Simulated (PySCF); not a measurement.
Q: What does the PBE0-D3(BJ)/def2-SVP structure of SnClMe3 (`[CH3][Sn]([CH3])([CH3])[Cl]`) look like in three dimensions?

A: 
```xyz
14
C3H9ClSn angstrom
Sn     0.0062   -0.0070    0.3840
Cl     0.0230    0.0076    2.7624
C      2.0651   -0.0106   -0.2108
H      2.5767    0.8546    0.2327
H      2.1363    0.0520   -1.3068
H      2.5554   -0.9326    0.1298
C     -1.0224    1.7849   -0.1794
H     -2.0518    1.7576    0.2034
H     -1.0480    1.8807   -1.2748
H     -0.5062    2.6571    0.2449
C     -1.0490   -1.7892   -0.1647
H     -2.0776   -1.7404    0.2182
H     -0.5494   -2.6683    0.2642
H     -1.0778   -1.8901   -1.2598
```

Any rigid rotation of these coordinates is as good. Atoms count from 1 in this order. All 3 C–Sn bonds measure 2.142 to 2.143 Å. Sn1 (tin bonded to 3 C and Cl) is distorted tetrahedral (angles from 105.1° to 113.6°).

Bonds between heavy atoms (Å): Sn1–Cl2 2.379, Sn1–C3 2.143, Sn1–C7 2.142, Sn1–C11 2.143.

Level of theory: PBE0-D3(BJ)/def2-SVP geometry optimisation, gas phase, def2 core potentials past Kr (PySCF).

Point group: near C3v, missed by 0.14 Å at most; the miss may be what the optimiser left on a soft mode. No frequency check.

Timing: the PBE0-D3(BJ)/def2-SVP geometry optimisation behind this (14 atoms in its input) needed 2 min (wall time) on one thread of AMD EPYC, with a peak memory of 0.5 GiB. The host was shared, so the time is rough.
